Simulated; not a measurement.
`[NH2][SnH2][CH2][SiH3]` + H₂S → `[SiH3][CH2][SnH2][SH]` + NH₃  (ligand exchange at the Sn–N bond)

Program: an electronic-structure code. Geometries: PBE0-D4/def2-TZVP. ΔE: electronic, gas phase. CCSD(T)/CBS is the MP2 limit (def2-TZVPP, def2-QZVPP) plus CCSD(T) − MP2 in def2-TZVPP, frozen cores. This one scheme is used for every species. DFT in def2-TZVPP. B3LYP here is the variant with VWN-RPA as its local correlation; programs differ in this. Elements past krypton have def2 core potentials. For Sn outer-core shells are correlated without core-valence functions, which leaves a few kJ/mol of doubt a bond. Each species was taken in one conformer, which may not be the lowest.

```
             level  ΔE (kJ/mol)  difference from CCSD(T)/CBS
            PBE-D4        -74.2                         -1.9
         r2SCAN-D4        -73.3                         -1.0
           PBE0-D4        -76.7                         -4.4
          B3LYP-D4        -72.7                         -0.4
           ωB97X-V        -69.1                          3.2
           ωB97M-V        -70.9                          1.4
            B2PLYP        -69.4                          2.9
               PBE        -72.6                         -0.3
            r2SCAN        -73.0                         -0.7
              PBE0        -75.1                         -2.8
             B3LYP        -69.9                          2.4
     HF/def2-TZVPP        -71.7                          0.6
    MP2/def2-TZVPP        -71.0                          1.3
SCS-MP2/def2-TZVPP        -67.5                          4.8
   CCSD/def2-TZVPP        -66.8                          5.5
CCSD(T)/def2-TZVPP        -66.9                          5.4
     HF/def2-QZVPP        -71.4                          0.9
    MP2/def2-QZVPP        -74.0                         -1.7
SCS-MP2/def2-QZVPP        -70.4                          1.9
      HF/CBS(def2)        -71.4                          0.9
     MP2/CBS(def2)        -76.4                         -4.1
    CCSD/CBS(def2)        -72.2                          0.1
       CCSD(T)/CBS        -72.3                            0
```

Largest T1 diagnostic among the species: 0.012.

CCSD(T)/CBS has its own doubt, a few kJ/mol and more with outer-core shells, so smaller differences from it don't rank the levels.

Wall times of runs on species here (3 to 13 atoms): B97M-V/def2-TZVPP single point (2 runs), 0.55 to 1.2 s each on 2 threads; PBE0-D4/def2-TZVPP single point (4 runs), 0.25 to 4.2 s each on 2 to 4 threads; r2SCAN-D4/def2-TZVPP single point (4 runs), 0.45 to 7 s each on 2 to 4 threads; wB97M-V/def2-TZVPP single point (4 runs), 0.7 to 16 s each on 2 to 4 threads; MP2/def2-QZVPP single point (2 runs), 22 to 32 s each on 4 threads; CCSD(T)/def2-TZVPP single point (4 runs), 0.3 s to 6 min each on 2 to 4 threads. They ran on AMD EPYC 7R13 or Arm Neoverse V2 (where recorded). Some hosts were shared, so the times are rough. The program was a development build.
